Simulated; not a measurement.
Problem. All-electron atom: Sg4+ in [Rn] 5f14 6d2. Calculated with a radial shooting solver on a logarithmic mesh with Libxc functionals: Dirac Kohn-Sham, LDA (Slater exchange, Perdew-Wang correlation), spin-unpolarised, spherical densities, finite nucleus; open shells fill j = l - 1/2 first; Fermi nuclear charge, rms radius 5.97 fm (estimated from 0.836 A^(1/3) + 0.57 fm). Some entries of the table are withheld. Estimate them.

orbital  occ.  eigenvalue (eV)  <1/r> (bohr^-1)  <r> (bohr)
1s1/2       2        -165040.1            162.4     0.01089
2s1/2       2        -32690.61            42.67     0.04473
2p1/2       2        -31769.28            42.96     0.03524
2p3/2       4        -23807.07            26.91     0.04758
3s1/2       2        -8642.828            15.17      0.1177
3p1/2       2        -8200.323            15.16      0.1093
3p3/2       4        -6299.851            10.88      0.1313
3d3/2       4        -5602.443            10.78      0.1122
3d5/2       6        -5255.673            10.07      0.1184
4s1/2       2        -2411.564            6.493      0.2530
4p1/2       2        -2199.696              (1)      0.2489
4p3/2       4        -1670.289              (2)      0.2900
4d3/2       4        -1337.275            4.773      0.2822
4d5/2       6        -1247.011            4.520      0.2935
4f5/2       6        -808.1426            4.297      0.2738
4f7/2       8        -782.2328            4.203      0.2792
5s1/2       2        -615.4106            2.984      0.5063
5p1/2       2        -523.9184            2.878      0.5175
5p3/2       4        -378.7192            2.307      0.6018
5d3/2       4              (3)            2.094      0.6468
5d5/2       6              (4)            1.988      0.6740
6s1/2       2        -130.3395            1.271       1.081
6p1/2       2        -100.4928            1.155       1.174
6p3/2       4         -74.6700           0.9187       1.412
5f5/2       6         -71.6983            1.546      0.8489
5f7/2       8         -67.9666            1.503      0.8719
6d3/2       2         -41.4825           0.6892       1.839
6d5/2       0         -39.3565           0.6539       1.926

Solution. 
(1) 4p1/2 <1/r> (bohr^-1): 6.404
(2) 4p3/2 <1/r> (bohr^-1): 4.939
(3) 5d3/2 eigenvalue (eV): -244.9954
(4) 5d5/2 eigenvalue (eV): -223.9079

Timing: the calculation behind this took 0.28 s on one thread (processor not recorded).
